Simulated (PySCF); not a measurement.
# Field gradients at the hydrogen positions

C₄H₁₁As.
Geometry (PBE0-D3(BJ)/def2-SVP, Å), atoms numbered from 1 in this order:
```xyz
16
C4H11As angstrom
C     -2.1907   -0.6716   -0.2725
C     -1.5347    0.6747   -0.0061
C     -0.0602    0.5855    0.3661
As     1.0915   -0.1251   -1.0833
C      2.7979    0.0133   -0.1117
H     -3.2648   -0.5597   -0.4839
H     -2.0885   -1.3444    0.5944
H     -1.7373   -1.1802   -1.1386
H     -2.0749    1.1887    0.8084
H     -1.6484    1.3211   -0.8940
H      0.0839   -0.0207    1.2754
H      0.3390    1.5901    0.5826
H      0.8734   -1.6035   -0.7632
H      2.7224   -0.3609    0.9189
H      3.5691   -0.5579   -0.6479
H      3.1071    1.0684   -0.0901
```

Level: PBE0/pcSseg-1 (PySCF, non-relativistic); Q(2H) = 0.00286 b; rigid geometry, the same for H and D, with no vibrational averaging.

Question: Rank these positions by the coupling χzz of a deuteron there, largest first.
A. H13 (hydrogen on arsenic)
B. H12 (methylene hydrogen)
C. H10 (methylene hydrogen)
D. H14 (methyl hydrogen)

Answer: D (200 kHz), B (194 kHz), C (189 kHz), A (101 kHz).

Question: Tabulate Vzz, the asymmetry η and χzz = 234.96 MHz × Q × Vzz for every hydrogen position.

Answer: 
```tsv
atom	bonded to	bond length (Å)	Vzz (au)	η	χzz (kHz)
H6	C1	1.100	0.2937	0.02	197
H7	C1	1.102	0.2900	0.02	195
H8	C1	1.102	0.2890	0.03	194
H9	C2	1.104	0.2837	0.03	191
H10	C2	1.104	0.2819	0.02	189
H11	C3	1.102	0.2901	0.03	195
H12	C3	1.102	0.2893	0.02	194
H13	As4	1.528	0.1496	0.07	101
H14	C5	1.099	0.2980	0.01	200
H15	C5	1.099	0.2978	0.00	200
H16	C5	1.100	0.2965	0.00	199
```

Question: Average by the element that carries the hydrogen.

Answer: on C: 196 kHz over 10 positions, mean bond length 1.102 Å; on As: 101 kHz over 1 position, mean bond length 1.528 Å.

Geometry: PBE0-D3(BJ)/def2-SVP, one conformer, isolated molecule. The calculation is non-relativistic, for arsenic too. These gradients aren't converged with respect to the basis.

Cost: the PBE0/pcSseg-1 NMR shielding run behind this (16 atoms in its input) took 13 s on one thread (processor not recorded).
